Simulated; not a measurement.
Rf3+, configuration [Rn] 5f10 6d4 7p1 (not the ground configuration). Calculated with a radial shooting solver on a logarithmic mesh with Libxc functionals: scalar-relativistic Kohn-Sham, PBE, spin-polarised, spherical densities, finite nucleus; open shells are filled with parallel spins first (spin-orbit coupling, left out, can overturn this in heavy ions); Fermi nuclear charge, rms radius 5.95 fm (estimated from 0.836 A^(1/3) + 0.57 fm).

Unscreened Slater integrals over Kohn-Sham orbitals (cm^-1). They are taken over the spin-up orbitals.

F0(7p,7p): 63256
F2(7p,7p): 35161
F0(7p,6d): 74542
F2(7p,6d): 29638
G1(7p,6d): 13966
G3(7p,6d): 11648
F0(7p,5f): 81537
F2(7p,5f): 14750
G2(7p,5f): 3700.9
G4(7p,5f): 3392.5
F0(7p,6p): 78134
F2(7p,6p): 22449
G0(7p,6p): 3911.8
G2(7p,6p): 5591.6
F0(6d,6d): 107490
F2(6d,6d): 58248
F4(6d,6d): 39407
F0(6d,5f): 132240
F2(6d,5f): 42222
F4(6d,5f): 21723
G1(6d,5f): 16520
G3(6d,5f): 14362
G5(6d,5f): 11451
F0(6d,6p): 121690
F2(6d,6p): 60828
G1(6d,6p): 68419
G3(6d,6p): 43360
F0(5f,5f): 229900
F2(5f,5f): 116880
F4(5f,5f): 77582
F6(5f,5f): 57485
F0(5f,6p): 170220
F2(5f,6p): 71341
G2(5f,6p): 37969
G4(5f,6p): 29643
F0(6p,6p): 146820
F2(6p,6p): 80727

Derived for the open shells (J is the average intra-shell exchange parameter used in DFT+U). 5f: F4/F2 = 0.664, F6/F2 = 0.492, J = (286 F2 + 195 F4 + 250 F6)/6435 = 9779 cm^-1. 6d: Racah B = F2/49 - 5 F4/441 = 741.9 cm^-1, C = 35 F4/441 = 3128 cm^-1, C/B = 4.22, F4/F2 = 0.677, J = (F2 + F4)/14 = 6975 cm^-1. 7p: J = F2/5 = 7032 cm^-1.

Cost: the run behind this needed 0.48 s on one thread (processor not recorded).
